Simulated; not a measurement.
C10H8O, SMILES `Oc1ccc2ccccc2c1`: measurement beside calculation (PBE0-D4/def2-TZVP geometry).

Z-matrix (Å, degrees):
```
C
O 1 1.357
C 1 1.410 2 121.1
C 1 1.369 2 118.6 3 180.0
H 2 0.961 1 109.3 3 0.0
C 3 1.366 1 120.2 2 -180.0
H 3 1.086 1 119.5 2 -0.0
C 4 1.408 1 120.4 2 180.0
H 4 1.084 1 119.4 2 0.0
C 6 1.410 3 121.1 1 -0.0
H 6 1.085 3 120.0 1 180.0
C 8 1.413 4 122.0 1 -180.0
C 10 1.411 6 122.2 3 -180.0
C 12 1.367 8 120.8 4 -180.0
H 12 1.085 8 118.7 4 0.0
C 13 1.367 10 120.8 6 180.0
H 13 1.085 10 118.7 6 -0.0
H 14 1.084 12 119.9 8 -180.0
H 16 1.084 13 120.3 10 180.0
```

Measured: 2849.155543 ± 6.4e-05 MHz (A0, ground vibrational state, cis conformer, FTMW and millimetre-wave spectroscopy); 824.632161 ± 2.5e-05 MHz (B0, ground vibrational state, cis conformer, FTMW and millimetre-wave spectroscopy); 639.723697 ± 1.5e-05 MHz (C0, ground vibrational state, cis conformer, FTMW and millimetre-wave spectroscopy). Source: Conformational Landscape of Oxygen-Containing Naphthalene Derivatives, 2020 (arxiv:2005.09538).

```tsv
constant	measured (MHz)	computed (MHz)	error (%)
A	2849	2883	1.2
B	825	834	1.2
C	640	647	1.1
```

Computed constants are equilibrium values for the main isotopes; measured ground-state ones include zero-point motion, which usually lowers them by up to about 1 %.

Wall time of a run on this molecule (19 atoms): PBE0-D4/def2-TZVP relaxation, 28 s. It ran on one NVIDIA H100 GPU, with 4 threads of AMD EPYC 7R13. The host and GPU were shared, so the time is rough. The program was a development build.
